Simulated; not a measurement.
Species: Hg. Configuration: [Hg] (the NIST ground configuration). Calculated with a radial shooting solver on a logarithmic mesh with Libxc functionals: scalar-relativistic Kohn-Sham, SCAN, spin-polarised, spherical densities, finite nucleus; meta-GGA in the generalised Kohn-Sham scheme; Fermi nuclear charge, rms radius 5.4648 fm.

Unscreened Slater integrals over Kohn-Sham orbitals (eV). They are taken over the spin-up orbitals.

\begin{tabular}{lr}
integral & value \\ \hline
F0(6s,6s) & 9.2662 \\
F0(6s,5d) & 11.090 \\
G2(6s,5d) & 2.5459 \\
F0(6s,5p) & 11.663 \\
G1(6s,5p) & 0.74374 \\
F0(6s,4f) & 12.240 \\
G3(6s,4f) & 0.27844 \\
F0(5d,5d) & 16.532 \\
F2(5d,5d) & 8.4013 \\
F4(5d,5d) & 5.5173 \\
F0(5d,5p) & 19.154 \\
F2(5d,5p) & 9.3183 \\
G1(5d,5p) & 11.156 \\
G3(5d,5p) & 6.8881 \\
F0(5d,4f) & 21.754 \\
F2(5d,4f) & 4.9345 \\
F4(5d,4f) & 2.2742 \\
G1(5d,4f) & 1.5267 \\
G3(5d,4f) & 1.4685 \\
G5(5d,4f) & 1.1839 \\
F0(5p,5p) & 23.563 \\
F2(5p,5p) & 12.698 \\
F0(5p,4f) & 29.091 \\
F2(5p,4f) & 8.9771 \\
G2(5p,4f) & 3.2971 \\
G4(5p,4f) & 2.8214 \\
F0(4f,4f) & 51.530 \\
F2(4f,4f) & 25.721 \\
F4(4f,4f) & 16.408 \\
F6(4f,4f) & 11.886 \\
\end{tabular}

Timing: the calculation behind this took 0.26 s of wall time on one thread of Intel Xeon Platinum 8375C. The host was shared with other jobs, which can slow a run.
